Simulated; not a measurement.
The numbers below are computed, except where a source is named.
Li2+, configuration 1s0.5 2p0.5 (fractional occupations, a model configuration). Code: a radial shooting solver on a logarithmic mesh with Libxc functionals. Model: non-relativistic Kohn-Sham, SCAN, spin-polarised, spherical densities, point nucleus; open shells are filled with parallel spins first; meta-GGA in the generalised Kohn-Sham scheme.

Radial electron density D(r) = 4 pi r^2 rho(r):

```
   r/bohr * D(r) (the largest magnitude, 0.848, reaches the edge; | marks zero)
  0.02713 | *
  0.03287 |  *
  0.03983 |    *
  0.04826 |     *
  0.05848 |        *
  0.07085 |           *
  0.08585 |               *
    0.104 |                    *
    0.126 |                          *
   0.1527 |                                 *
   0.1851 |                                        *
   0.2242 |                                               *
   0.2717 |                                                    *
   0.3292 |                                                      *
   0.3989 |                                                    *
   0.4833 |                                               *
   0.5856 |                                       *
   0.7096 |                               *
   0.8597 |                        *
    1.042 |                   *
    1.262 |                  *
    1.529 |                 *
    1.853 |              *
    2.245 |          *
    2.721 |      *
    3.297 |  *
    3.994 |*
     4.84 *
    5.864 *
```

D(r) has 1 maximum, at r = 0.337 bohr.

The run behind this took 0.07 s of wall time on one thread of Arm Neoverse V2. The host was shared with other jobs, which can slow a run.
